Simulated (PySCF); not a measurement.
Members of one family of related compounds. Computed with PySCF 2.14.0, density-fitted response routines, TDDFT CAM-B3LYP/def2-SVPD, vertical, gas phase, core orbitals frozen in the response. Geometries: GFN2-xTB; one conformer of each isolated species. Triplets are in the Tamm–Dancoff approximation.

Problem. Rank by computed lowest singlet excitation energy, highest first.
A. `N[SiH2]S`
B. `ClC(Cl)(Cl)[SiH2]S`
C. `FC(F)(F)[SiH2]S`
D. `S[SiH2]C1=CC=CC=C1`

Solution. A (6.27 eV), C (5.94 eV), B (5.77 eV), D (5.44 eV).

```
            SMILES  S1 (eV)  HOMO (eV)  T1 (eV)  LUMO (eV)  gap (eV)    S1 mainly
          N[SiH2]S     6.27      -8.66     5.85       0.93      9.60  H→L+1 (73%)
   FC(F)(F)[SiH2]S     5.94      -9.31     5.49       0.24      9.55    H→L (78%)
S[SiH2]C(Cl)(Cl)Cl     5.77      -9.13     5.40      -0.05      9.09    H→L (50%)
   S[SiH2]c1ccccc1     5.44      -8.61     4.11       0.24      8.85  H-1→L (55%)
```

H and L stand for HOMO and LUMO.

- `N[SiH2]S`: Löwdin shares by element: HOMO sulfur 76%, silicon 10%, hydrogen 6% or more; LUMO silicon 36%, hydrogen 14% or more, sulfur 12%, nitrogen 12% (atoms not listed hold the other 26%).
- `FC(F)(F)[SiH2]S`: Löwdin shares by element: HOMO sulfur 76%, silicon 11%, hydrogen 7% or more; LUMO sulfur 31%, silicon 30%, hydrogen 21% or more (atoms not listed hold the other 18%).
- `S[SiH2]C(Cl)(Cl)Cl`: Löwdin shares by element: HOMO sulfur 76%, silicon 10%, hydrogen 6% or more; LUMO chlorine 55%, carbon 16% (atoms not listed hold the other 29%).
- `S[SiH2]c1ccccc1`: Löwdin shares by element: HOMO sulfur 54%, carbon 15% or more, silicon 8% (atoms not listed hold the other 23%); LUMO carbon 60% or more (atoms not listed hold the other 40%).

Time and hardware: 4 timed runs behind this (TDDFT CAM-B3LYP/def2-SVPD; inputs of 8 to 16 atoms) took 11 s to 1.8 min of wall time each, on one thread of Arm Neoverse N1. The hosts were shared, so the times are rough.
